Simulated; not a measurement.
# A relaxation, step by step

C3H11AlS, singlet, PBE0-D4/def2-TZVP. Settings:

```yaml
hamiltonian: {xc: pbe0, dispersion: d4}
relax: {f_tol: 0.005, max_steps: 200}
```

Start, a step off a saddle point along its unstable mode:

Al1  (-0.075, -0.339, -0.194)
C2  (0.793, 1.371, 0.889)
C3  (0.915, -0.511, -1.868)
C4  (-2.016, -0.270, 0.003)
H5  (0.920, 0.198, 1.192)
S6  (0.954, -1.655, 1.459)
H7  (0.252, 1.964, 0.110)
H8  (0.399, 1.749, 1.833)
H9  (1.839, 1.639, 0.766)
H10  (0.633, -1.466, -2.328)
H11  (0.707, 0.271, -2.603)
H12  (1.996, -0.542, -1.708)
H13  (-2.511, 0.427, -0.678)
H14  (-2.332, -0.024, 1.021)
H15  (-2.406, -1.270, -0.220)
H16  (-0.069, -1.542, 2.327)
(Å)

```tsv
step	energy less the last (meV)	largest force component (eV/Å)
1	1075.5	1.269
3	266.2	0.701
5	35.7	0.441
7	9.7	0.074
9	5.7	0.094
11	3.9	0.011
13	3.6	0.015
15	3.4	0.021
17	3.0	0.090
19	2.1	0.003
21	1.6	0.043
23 (rejected trial)	8.1	0.209
25	0.9	0.020
27	0.4	0.018
29	0.2	0.041
31	0.0	0.001
33	0.0	0.007
34	0.0	0.002
```

Step 9, positions (Å) and forces (eV/Å):

```tsv
atom	x	y	z	Fx	Fy	Fz
Al1	-0.159	-0.955	-0.241	-0.001	0.035	0.030
C2	0.902	1.805	0.973	-0.018	-0.069	0.049
C3	0.911	-0.673	-1.843	0.001	-0.003	0.000
C4	-1.996	-0.356	0.038	0.005	-0.017	-0.003
H5	1.103	0.811	1.380	-0.004	0.014	-0.021
S6	0.766	-2.243	1.286	-0.094	-0.019	0.087
H7	0.183	1.764	0.153	-0.022	-0.006	-0.037
H8	0.489	2.426	1.765	-0.013	0.035	0.025
H9	1.833	2.232	0.609	0.057	0.032	-0.030
H10	0.800	-1.524	-2.524	0.003	0.002	-0.011
H11	0.614	0.223	-2.394	-0.007	0.008	-0.004
H12	1.976	-0.590	-1.610	-0.004	-0.003	0.005
H13	-2.263	0.486	-0.606	0.004	-0.006	-0.005
H14	-2.175	-0.057	1.075	0.011	0.002	0.000
H15	-2.695	-1.170	-0.183	-0.009	0.004	-0.005
H16	-0.290	-2.181	2.122	0.091	-0.011	-0.079
```

Last step (34):

| atom | x (Å) | y (Å) | z (Å) |
| --- | --- | --- | --- |
| Al1 | -0.1572 | -0.9613 | -0.2039 |
| C2 | 0.9060 | 1.8145 | 0.9235 |
| C3 | 0.9611 | -0.6028 | -1.7580 |
| C4 | -2.0185 | -0.4132 | 0.0053 |
| H5 | 1.1290 | 0.8699 | 1.4257 |
| S6 | 0.7225 | -2.2777 | 1.3264 |
| H7 | -0.0909 | 1.7942 | 0.4785 |
| H8 | 0.9356 | 2.6126 | 1.6650 |
| H9 | 1.6490 | 2.0017 | 0.1497 |
| H10 | 0.7808 | -1.3510 | -2.5376 |
| H11 | 0.7473 | 0.3755 | -2.1975 |
| H12 | 2.0261 | -0.6423 | -1.5154 |
| H13 | -2.2820 | 0.4150 | -0.6583 |
| H14 | -2.2408 | -0.1083 | 1.0318 |
| H15 | -2.6896 | -1.2457 | -0.2317 |
| H16 | -0.3783 | -2.2809 | 2.0966 |

The run took 94 s on 8 CPU threads of an Arm Neoverse V1 (shared host), with 0.77 GiB of host memory at its peak.
